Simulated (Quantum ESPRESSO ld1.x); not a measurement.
Species: Fr XV. Configuration: [Xe] 4f14 5d5. Calculated with ld1.x of Quantum ESPRESSO 7.5: non-relativistic Kohn-Sham, LDA (Slater exchange, VWN5 correlation), spin-unpolarised, spherical densities, point nucleus; relativity is left out, which matters for an element this heavy.

Normalised radial functions P(r) = r R(r), r in bohr:

| r | 5s | 5p |
|---|---|---|
| 0.002415 | 0.1298 | 0.0088 |
| 0.003221 | 0.1605 | 0.0151 |
| 0.004262 | 0.1921 | 0.0253 |
| 0.005685 | 0.2220 | 0.0422 |
| 0.007583 | 0.2415 | 0.0690 |
| 0.01011 | 0.2386 | 0.1094 |
| 0.01349 | 0.1975 | 0.1667 |
| 0.01785 | 0.1063 | 0.2378 |
| 0.0238 | -0.0441 | 0.3165 |
| 0.03175 | -0.2276 | 0.3725 |
| 0.04234 | -0.3720 | 0.3558 |
| 0.05603 | -0.3675 | 0.2149 |
| 0.07473 | -0.1267 | -0.0736 |
| 0.09967 | 0.2858 | -0.4039 |
| 0.1329 | 0.5575 | -0.5253 |
| 0.1773 | 0.3163 | -0.2054 |
| 0.2346 | -0.3562 | 0.4093 |
| 0.3129 | -0.8033 | 0.7697 |
| 0.4173 | -0.3341 | 0.3303 |
| 0.5566 | 0.7351 | -0.6519 |
| 0.7365 | 1.3543 | -1.2897 |
| 0.9823 | 1.0931 | -1.1325 |
| 1.31 | 0.4693 | -0.5455 |
| 1.747 | 0.1013 | -0.1373 |
| 2.331 | 0.0093 | -0.0155 |
| 3.084 | 0.0003 | -0.0007 |
| 4.113 | 0.0000 | 0.0000 |

5s: eigenvalue -408.70 eV, 4 radial nodes at r = 0.0221, 0.0821, 0.204, 0.459 bohr, <r> = 0.809 bohr, 90 % of the charge inside 1.13 bohr. 5p: eigenvalue -364.82 eV, 3 radial nodes at r = 0.0701, 0.196, 0.463 bohr, <r> = 0.842 bohr, 90 % of the charge inside 1.19 bohr.

Time and hardware: the calculation behind this took 1.5 s of wall time on one thread (processor not recorded).
